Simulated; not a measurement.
Q: These are the eigenvalues of the occupied orbitals of an atom or ion with whole-number occupations (hartree). Calculated with a radial shooting solver on a logarithmic mesh with Libxc functionals: scalar-relativistic Kohn-Sham, PBE, spin-polarised, spherical densities, finite nucleus; Fermi nuclear charge, rms radius of each element as measured or else 0.836 A^(1/3) + 0.57 fm.

| orbital | eigenvalue |
|---|---|
| 1s up | -7790.744 |
| 1s down | -7790.744 |
| 2s up | -1615.627 |
| 2s down | -1615.627 |
| 2p up | -1180.226 |
| 2p down | -1180.226 |
| 3s up | -437.1274 |
| 3s down | -437.1270 |
| 3p up | -321.5876 |
| 3p down | -321.5873 |
| 3d up | -256.7151 |
| 3d down | -256.7148 |
| 4s up | -127.4387 |
| 4s down | -127.4382 |
| 4p up | -90.12367 |
| 4p down | -90.12315 |
| 4d up | -65.48784 |
| 4d down | -65.48731 |
| 4f up | -43.32223 |
| 4f down | -43.32173 |
| 5s up | -34.49741 |
| 5s down | -34.49645 |
| 5p up | -21.96363 |
| 5p down | -21.96276 |
| 5d up | -12.86007 |
| 5d down | -12.85897 |
| 6s up | -7.01649 |
| 6s down | -7.01397 |
| 5f up | -4.62309 |
| 5f down | -4.62158 |
| 6p up | -3.46687 |
| 6p down | -3.46471 |
| 6d up | -0.97143 |
| 6d down | -0.96303 |
| 7s up | -0.79942 |
| 7s down | -0.77243 |
| 7p up | -0.20767 |
| 7p down | -0.16738 |

Which element is it, and in what charge state? The configuration may be excited. Open shells, if any, are filled with parallel spins first.

A: Z = 116, livermorium, charge 0: Lv in [Rn] 5f14 6d10 7s2 7p4. The list shows which subshells hold electrons but not how many an open one holds; the 1s level, -7790.7 hartree, gives Z - s = 124.8 by -(Z - s)^2/2, which with screening and relativity narrows Z to a few neighbours, and the depths of the outer levels then fix element, charge and occupations together.

The calculation behind this took 0.42 s (wall time) on one thread (processor not recorded).
